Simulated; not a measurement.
Consider the cleavage of the Si–B bond: `CB(C)[SiH2]F` + `N[SiH3]` → `F[SiH2]N[SiH3]` + `CBC`.

Program: an electronic-structure code. Geometries: PBE0-D4/def2-TZVP. ΔE: electronic, gas phase. CBS: MP2 limit from def2 TZ/QZ plus the TZ coupled-cluster correction, frozen cores. This one scheme is used for every species. Functionals use def2-TZVPP. B3LYP here is the variant with VWN-RPA as its local correlation; programs differ in this. One conformer a species, not always the lowest.

CCSD(T)/CBS gives -103.8 kJ/mol.

(1) Another level gave -100.0 kJ/mol. Which?
A. B3LYP/def2-TZVPP
B. HF/def2-TZVPP
C. PBE-D4/def2-TZVPP
D. BLYP/def2-TZVPP

Largest T1 diagnostic among the species: 0.011.

Results:

(1) A. B3LYP -100.0, HF/def2-TZVPP -117.5, BLYP -94.8, PBE-D4 -84.3 kJ/mol.

In def2-TZVPP, CCSD(T) changes the Hartree–Fock value by +13.7 kJ/mol (the triples alone add +1.5 kJ/mol) and MP2 changes it by +6.9 kJ/mol. Leaving LDA and LC-ωPBE aside and taking each functional with its dispersion term where it has one, the values, not all of them listed here, spread over 24.1 kJ/mol, from BHLYP-D4 to PBE-D4. LDA lies −3.4 kJ/mol from PBE without D4. From PBE to PBE0 (25 % exact exchange), in def2-TZVPP and without D4, ΔE moves by −7.1 kJ/mol.

CCSD(T)/CBS has its own doubt, a few kJ/mol and more with outer-core shells, so smaller differences from it don't rank the levels.

Wall times of runs on species here (7 to 13 atoms): LC-wPBE/def2-TZVPP single point (3 runs), 0.7 to 3.2 s each on 2 to 4 threads; PBE0-D4/def2-TZVP vibrational analysis (4 runs), 15 s to 2.1 min each on 2 to 4 threads, plus one NVIDIA H100 GPU for one of the runs. They ran on various AMD EPYC, Arm Neoverse and Intel Xeon processors (where recorded). Some hosts and some GPUs were shared, so the times are rough. The program was a development build.
